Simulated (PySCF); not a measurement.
Structure with atom numbers: `[CH3:1][C:2]#[C:3][CH:4]1[CH2:5][CH2:6][GeH2:7][CH2:8][CH2:9]1`. Hydrogens are named by the atom that carries them. Ha(C5), Ha(C6), Ha(Ge7), Ha(C8), Ha(C9) are cis to C3 on the ring; Hb(C5), Hb(C6), Hb(Ge7), Hb(C8), Hb(C9) are trans to C3 on the ring.

Geometry: PBE0-D3(BJ)/def2-SVP; GIAO absolute shieldings from PySCF, gas phase, non-relativistic, averaged over equivalent atoms.

At KT3/pcSseg-1 (247 basis functions, 73 s wall time on 1 thread of an Arm Neoverse V2, shared host):
```json
{"atoms": "C3", "σ (ppm)": "102.1"}
{"atoms": "C2", "σ (ppm)": "110.5"}
{"atoms": "C5/C9", "σ (ppm)": "145.1"}
{"atoms": "C4", "σ (ppm)": "146.5"}
{"atoms": "C6/C8", "σ (ppm)": "168.9"}
{"atoms": "C1", "σ (ppm)": "175.8"}
{"atoms": "Ge7", "σ (ppm)": "1479.3"}
{"atoms": "Hb(Ge7)", "σ (ppm)": "27.58"}
{"atoms": "Ha(Ge7)", "σ (ppm)": "27.61"}
{"atoms": "Hb(C5)/Hb(C9)", "σ (ppm)": "29.10"}
{"atoms": "H(C4)", "σ (ppm)": "29.24"}
{"atoms": "H(C1)", "σ (ppm)": "29.42"}
{"atoms": "Ha(C5)/Ha(C9)", "σ (ppm)": "29.90"}
{"atoms": "Ha(C6)/Ha(C8)", "σ (ppm)": "30.21"}
{"atoms": "Hb(C6)/Hb(C8)", "σ (ppm)": "30.45"}
```

Question: Estimate the result of repeating the calculation with PBE0/pcSseg-1.

Answer: 
```json
{"atoms": "C3", "σ at PBE0/pcSseg-1": "94.8", "change": "-7.3"}
{"atoms": "C2", "σ at PBE0/pcSseg-1": "102.9", "change": "-7.6"}
{"atoms": "C5/C9", "σ at PBE0/pcSseg-1": "149.0", "change": "+3.9"}
{"atoms": "C4", "σ at PBE0/pcSseg-1": "150.8", "change": "+4.3"}
{"atoms": "C6/C8", "σ at PBE0/pcSseg-1": "173.7", "change": "+4.8"}
{"atoms": "C1", "σ at PBE0/pcSseg-1": "179.8", "change": "+4.0"}
{"atoms": "Ge7", "σ at PBE0/pcSseg-1": "1488.2", "change": "+8.9"}
{"atoms": "Hb(Ge7)", "σ at PBE0/pcSseg-1": "27.39", "change": "-0.19"}
{"atoms": "Ha(Ge7)", "σ at PBE0/pcSseg-1": "27.41", "change": "-0.20"}
{"atoms": "Hb(C5)/Hb(C9)", "σ at PBE0/pcSseg-1": "29.13", "change": "+0.03"}
{"atoms": "H(C4)", "σ at PBE0/pcSseg-1": "29.40", "change": "+0.16"}
{"atoms": "H(C1)", "σ at PBE0/pcSseg-1": "29.47", "change": "+0.05"}
{"atoms": "Ha(C5)/Ha(C9)", "σ at PBE0/pcSseg-1": "29.93", "change": "+0.03"}
{"atoms": "Ha(C6)/Ha(C8)", "σ at PBE0/pcSseg-1": "30.27", "change": "+0.06"}
{"atoms": "Hb(C6)/Hb(C8)", "σ at PBE0/pcSseg-1": "30.52", "change": "+0.07"}
```

The largest change is at Ge7 (germanium bonded to 2 C, 2 H, in a 6-membered ring). Cost: 247 basis functions, 68 s wall time on 1 thread of an Arm Neoverse V2, shared host. The order of the carbon signals is the same at both levels.

Relativistic effects, spin–orbit coupling among them, are left out; they matter for Ge and for the light atoms bonded to it.
